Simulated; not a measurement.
`O=[CH][AlH][OH]` + `COCCO` → `COCCOC=O` + `[OH][AlH2]`  (substitution at a C–Al bond)

Gas-phase electronic energies from the program, PBE0-D4/def2-TZVP geometries. CCSD(T)/CBS is the MP2 limit (def2-TZVPP, def2-QZVPP) plus CCSD(T) − MP2 in def2-TZVPP, frozen cores. This one scheme is used for every species. Functionals use def2-TZVPP. Each species was taken in one conformer, which may not be the lowest.

| level | ΔE (kcal/mol) |
| --- | --- |
| r2SCAN-D4 | -16.9 |
| ωB97X-V | -15.7 |
| B2PLYP | -14.0 |
| PBE | -14.3 |
| r2SCAN | -16.6 |
| CCSD(T)/def2-TZVPP | -14.0 |
| SCS-MP2/def2-QZVPP | -13.1 |
| CCSD/CBS(def2) | -12.2 |

(1) What does CCSD(T)/CBS give? (Best estimate.)

Largest T1 diagnostic among the species: 0.015.

Results:

(1) Computed: -12.9 kcal/mol. The listed levels differ from it by -4.0, -2.8, -1.1, -1.4, -3.7, -1.1, -0.2, 0.7 kcal/mol.

The D4 term adds −1.7 kcal/mol with B3LYP and −1.0 kcal/mol with PBE0; it sums over pairs of atoms, weighted by their polarisabilities, and B3LYP, whose exchange is more repulsive, gets the larger term.

B3LYP here is the variant with VWN-RPA as its local correlation; programs differ in this.

CCSD(T)/CBS has its own doubt, a few kJ/mol and more with outer-core shells, so smaller differences from it don't rank the levels.

Wall times of runs on species here (5 to 15 atoms): PBE0-D4/def2-TZVPP single point (4 runs), 0.7 to 4.1 s each on 2 threads, plus one NVIDIA H100 GPU for one of the runs; PBE0-D4/def2-TZVP vibrational analysis (2 runs), 22 to 73 s each on 2 threads. They ran on AMD EPYC 7R13 or Arm Neoverse V1 (where recorded). Some hosts and some GPUs were shared, and the program was a development build.
